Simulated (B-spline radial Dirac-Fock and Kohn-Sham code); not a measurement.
EELS cross sections of the Bk N2 (4p1/2) edge

System: neutral berkelium, [Rn] 5f9 7s2. Level of theory: the first Born approximation with generalised oscillator strengths from a Dirac-Hartree-Slater potential (longitudinal and transverse terms; continuum final states only, so no white lines or fine structure); a B-spline atomic structure program. The edge is taken at 1558.0 eV (tabulated value).

Partial cross sections σ(β, Δ) in barn, integrated over a window Δ above the edge and up to the collection semi-angle β, for parallel illumination:

| E₀ (kV) | β (mrad) | Δ = 25 eV | Δ = 50 eV | Δ = 100 eV | Δ = 200 eV | Δ = 300 eV |
| --- | --- | --- | --- | --- | --- | --- |
| 60 | 5 | 0.420 | 0.818 | 1.56 | 2.87 | 3.96 |
| 60 | 10 | 1.45 | 2.84 | 5.44 | 10.1 | 14.0 |
| 60 | 20 | 3.95 | 7.80 | 15.1 | 28.4 | 40.0 |
| 80 | 5 | 0.552 | 1.07 | 2.05 | 3.76 | 5.21 |
| 100 | 5 | 0.678 | 1.32 | 2.52 | 4.62 | 6.40 |
| 120 | 5 | 0.798 | 1.55 | 2.96 | 5.45 | 7.56 |
| 120 | 20 | 4.50 | 8.93 | 17.4 | 33.2 | 47.2 |
| 120 | 100 | 13.4 | 26.7 | 54.1 | 115 | 174 |
| 200 | 10 | 2.70 | 5.31 | 10.3 | 19.4 | 27.4 |
| 200 | 20 | 4.62 | 9.20 | 18.1 | 34.7 | 49.8 |
| 200 | 50 | 8.13 | 16.3 | 32.7 | 67.0 | 99.6 |
| 200 | 100 | 11.2 | 22.4 | 45.4 | 96.5 | 147 |
| 300 | 20 | 4.73 | 9.45 | 18.6 | 36.2 | 52.3 |
| 300 | 100 | ? | ? | ? | ? | ? |

**Question.** Give the row for 300 kV and 100 mrad.

**Answer.** 9.68 b for 25 eV, 19.4 b for 50 eV, 39.4 b for 100 eV, 83.7 b for 200 eV, 128 b for 300 eV.

Values without a named source are computed, but for edge energies of neutral atoms, which are taken from tables.
